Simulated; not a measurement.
Reactions of `F[C](F)(F)[GeH3]`.

Gas-phase electronic energies from the program, PBE0-D4/def2-TZVP geometries. CBS: MP2 limit from def2 TZ/QZ plus the TZ coupled-cluster correction, frozen cores. This one scheme is used for every species. DFT in def2-TZVPP. No spin–orbit coupling; open shells (•) take unrestricted orbitals. For Ge outer-core shells are correlated without core-valence functions, which leaves a few kJ/mol of doubt a bond. Scalar relativity is left out up to krypton. One conformer a species, not always the lowest.

| reaction | ωB97M-V (kJ/mol) | CCSD/CBS(def2) (kJ/mol) | MP2/CBS(def2) (kJ/mol) | CCSD(T)/CBS(def2) (kJ/mol) |
| --- | --- | --- | --- | --- |
| `F[C](F)(F)[GeH3]` + `CB(Cl)Cl` → `C[B](Cl)[GeH3]` + `FC(F)(F)Cl` | 133 | 133 | 137 | 132 |
| `F[C](F)(F)[GeH3]` + `O[Si](F)(Cl)Cl` → `F[Si](Cl)(Cl)[O][GeH3]` + trifluoromethane | -81 | -88 | -90 | -86 |
| `F[C](F)(F)[GeH3]` + `C=CN[SiH2]Cl` → `C=C[N]([GeH3])[SiH2]Cl` + trifluoromethane | -43 | -52 | -61 | -54 |
| `F[C](F)(F)[GeH3]` → `[F][GeH3]` + `F[C]F` | 157 | 154 | 169 | 156 |
| `F[C](F)(F)[GeH3]` → trifluoromethane + `[GeH2]` | 125 | 123 | 141 | 129 |
| `F[C](F)(F)[GeH3]` + NH₃ → `N[C](F)(F)[GeH3]` + H–F | 14 | 4 | -3 | 3 |
| `F[C](F)(F)[GeH3]` → `F[C](F)F`• + `[GeH3]`• | 334 | 333 | 348 | 341 |

Largest T1 diagnostic: 0.017, for `F[C]F`.

Wall-clock times of runs on species here: PBE0-D4/def2-TZVP vibrational analysis (15 runs), 1.2 s to 2.2 min each. They ran on 2 to 4 threads of various AMD EPYC and Arm Neoverse processors (where recorded), plus one NVIDIA H100 GPU for one of the runs. Some shared hosts and GPUs; development build.
